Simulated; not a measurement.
Species: the potassium ion K+. Configuration: [He] 2s2 2p5.5 3s2 3p6 4f0.5 (fractional occupations, a model configuration). Method: non-relativistic Kohn-Sham, PBEsol, spin-polarised, spherical densities, point nucleus; open shells are filled with parallel spins first; computed with a radial shooting solver on a logarithmic mesh with Libxc functionals.

Normalised radial functions P(r) = r R(r), r in bohr:

| r | 2p down | 3s down | 3d up |
|---|---|---|---|
| 0.01014 | 0.0203 | 0.1379 | 0.0000 |
| 0.01374 | 0.0361 | 0.1738 | 0.0001 |
| 0.01847 | 0.0624 | 0.2120 | 0.0002 |
| 0.02483 | 0.1063 | 0.2490 | 0.0004 |
| 0.03366 | 0.1801 | 0.2772 | 0.0009 |
| 0.04525 | 0.2929 | 0.2817 | 0.0020 |
| 0.06133 | 0.4658 | 0.2439 | 0.0044 |
| 0.08245 | 0.6992 | 0.1470 | 0.0096 |
| 0.1109 | 0.9902 | -0.0177 | 0.0200 |
| 0.1502 | 1.3093 | -0.2377 | 0.0408 |
| 0.202 | 1.5596 | -0.4371 | 0.0773 |
| 0.2738 | 1.6424 | -0.5133 | 0.1397 |
| 0.3681 | 1.4740 | -0.3539 | 0.2303 |
| 0.4948 | 1.0841 | 0.0541 | 0.3489 |
| 0.6707 | 0.6074 | 0.5834 | 0.4844 |
| 0.9017 | 0.2499 | 0.9459 | 0.6014 |
| 1.222 | 0.0649 | 0.9578 | 0.6653 |
| 1.643 | 0.0101 | 0.6717 | 0.6494 |
| 2.209 | 0.0008 | 0.3256 | 0.5577 |
| 2.994 | 0.0000 | 0.0993 | 0.4110 |
| 4.025 | 0.0000 | 0.0182 | 0.2522 |
| 5.455 | 0.0000 | 0.0016 | 0.1193 |
| 7.334 | 0.0000 | 0.0001 | 0.0430 |
| 9.86 | 0.0000 | 0.0000 | 0.0099 |
| 13.36 | 0.0000 | 0.0000 | 0.0011 |
| 17.97 | 0.0000 | 0.0000 | 0.0000 |
| 24.35 | 0.0000 | 0.0000 | 0.0000 |
| 32.74 | 0.0000 | 0.0000 | 0.0000 |

2p down: eigenvalue -305.77 eV, 0 radial nodes, <r> = 0.347 bohr, 90 % of the charge inside 0.573 bohr. 3s down: eigenvalue -48.458 eV, 2 radial nodes at r = 0.108, 0.479 bohr, <r> = 1.23 bohr, 90 % of the charge inside 1.85 bohr. 3d up (empty): eigenvalue -8.355 eV, 0 radial nodes, <r> = 2.04 bohr, 90 % of the charge inside 3.54 bohr.

Cost: the calculation behind this took 0.21 s (wall time) on one thread of Intel Xeon Platinum 8488C. The host was shared with other jobs, which can slow a run.
